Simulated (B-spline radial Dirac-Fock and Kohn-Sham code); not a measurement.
Form factor and incoherent scattering function of Ba⁺

System: Ba⁺, configuration [Xe] 6p1 (an excited configuration).

These are calculated numbers from a radial atomic solver; the model is configuration-average Dirac-Fock orbitals. f₀ is the Fourier transform of the spherical electron density, S the Waller-Hartree incoherent function, and s = sin θ/λ. The electron scattering factor follows from the Mott-Bethe formula f_e = 0.023934 Å⁻¹·(Z − f₀)/s².

| s (Å⁻¹) | f₀ | S | f_e (Å) |
| --- | --- | --- | --- |
| 0 | 55.000 | 0.000 | – |
| 0.08 | 52.152 | 2.955 | 14.392 |
| 0.09 | 51.586 | 3.415 | 13.044 |
| 0.11 | 50.412 | 4.368 | 11.052 |
| 0.14 | 48.565 | 5.874 | 9.079 |
| 0.17 | 46.629 | 7.397 | 7.761 |
| 0.21 | 44.000 | 9.372 | 6.513 |
| 0.26 | 40.857 | 11.716 | 5.362 |
| 0.31 | 38.040 | 13.867 | 4.473 |
| 0.38 | 34.667 | 16.459 | 3.536 |
| 0.47 | 31.040 | 19.167 | 2.704 |
| 0.57 | 27.596 | 21.769 | 2.092 |
| 0.7 | 23.853 | 24.906 | 1.570 |
| 0.86 | 20.386 | 28.425 | 1.152 |
| 1.05 | 17.589 | 31.966 | 0.834 |
| 1.29 | 15.083 | 35.358 | 0.588 |
| 1.58 | 12.476 | 38.309 | 0.417 |
| 1.93 | 9.692 | 41.026 | 0.298 |
| 2.36 | 7.251 | 43.638 | 0.209 |
| 2.89 | 5.649 | 46.071 | 0.144 |
| 3.53 | 4.700 | 48.212 | 0.099 |
| 4.32 | 3.837 | 50.067 | 0.067 |
| 5.29 | 2.879 | 51.553 | 0.045 |

f₀ starts at the number of electrons, 55, and has fallen to half at s ≈ 0.57 Å⁻¹. The sum of ⟨r²⟩ over the electrons is 79.74 bohr². For an ion f_e diverges as s goes to zero, because of the net charge.
